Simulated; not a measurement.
Results of a calculation; reference values are marked as such.
Excited configurations of Cm IV: one electron is placed in a higher orbital outside [Rn] 5f6. The ground configuration is [Rn] 5f7. Level of theory: scalar-relativistic Kohn-Sham, r2SCAN, spin-polarised, spherical densities, finite nucleus; open shells are filled with parallel spins first (spin-orbit coupling, left out, can overturn this in heavy ions); meta-GGA in the generalised Kohn-Sham scheme; Fermi nuclear charge, rms radius 5.8153 fm (a radial shooting solver on a logarithmic mesh with Libxc functionals). Excitation = E - E(ground); binding = E(ion) - E, where the ion is the core of charge +4; n* = 4/sqrt(2 binding) in atomic units, and the quantum defect is n - n*.

outer orbital	excitation (eV)	binding (eV)	n*	quantum defect	eigenvalue (eV)	<r> (bohr)
6d	10.511	29.702	2.707	3.293	-25.186	2.278
6f	26.692	13.521	4.012	1.988	-11.467	4.524
7s	11.439	28.775	2.751	4.249	-25.843	2.992
7p	18.519	21.694	3.168	3.832	-19.375	3.714
7d	25.491	14.723	3.845	3.155	-12.980	5.021
7f	31.416	8.798	4.974	2.026	-7.684	7.891

The Delta-SCF ionisation energy is 40.214 eV (NIST Atomic Spectra Database: 37.7 eV, semi-empirical). Self-interaction in the functional shifts the binding energies and quantum defects, so they are the method's values and not measured ones. Open shells are spherical and high-spin; term and fine-structure splittings are not resolved. Spin-orbit splitting is averaged out at the scalar-relativistic level.

Timing: 8 timed runs behind this needed 0.38 to 0.49 s of wall time each (median 0.4 s), on one thread (processor not recorded).
